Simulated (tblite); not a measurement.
Compound: trimethyl phosphate, C3H9O4P.
Z-matrix (Å and degrees, GFN2-xTB geometry), rows numbered from 1:
```
C 
O   1  1.4184
P   2  1.5943  1  117.71
O   3  1.4657  2  115.69  1   -39.89
O   3  1.5943  2  102.61  1  -166.82
C   5  1.4184  3  117.74  2    86.87
O   3  1.5945  2  102.65  1    87.01
C   7  1.4185  3  117.54  2  -166.70
H   1  1.0909  2  110.15  3   -86.10
H   1  1.0915  2  110.20  3    34.69
H   1  1.0898  2  106.95  3   154.48
H   6  1.0910  5  110.19  3   -86.23
H   6  1.0899  5  106.94  3   154.37
H   6  1.0915  5  110.19  3    34.56
H   8  1.0915  7  110.13  3    34.43
H   8  1.0898  7  107.02  3   154.24
H   8  1.0910  7  110.21  3   -86.35
```

Computed with GFN2-xTB (tblite): harmonic, unscaled wavenumbers at the GFN2-xTB geometry, gas phase. Errors from tens to a few hundred cm⁻¹ against measured bands are possible. One conformer, not necessarily the lowest.

Q: How many normal modes are there?

A: 17 atoms, non-linear: 3N − 6 = 45.

Q: What is the point group of the computed structure, and how do the modes divide by symmetry?

A: C3. The characters give 15 non-degenerate and 15 twofold fundamentals, 15 of them totally symmetric.

Q: How many distinct wavenumbers does the calculation give?

A: 30, with degenerate components joined.

Q: What thermal excitation has the softest real mode at 500 K?

A: 56.0 cm⁻¹ is a vibrational temperature θ of 81 K. The population of v = 1 over v = 0 is exp(−θ/T) = 0.85, and the mean quantum number is 5.7, for each component of the degenerate mode taken as one oscillator.

Cost: the GFN2-xTB harmonic vibrations run behind this (17 atoms in its input) took 0.42 s (wall time) on one thread of Intel Xeon 6975P-C, with a peak memory of 0.18 GiB. The host was shared with other jobs.
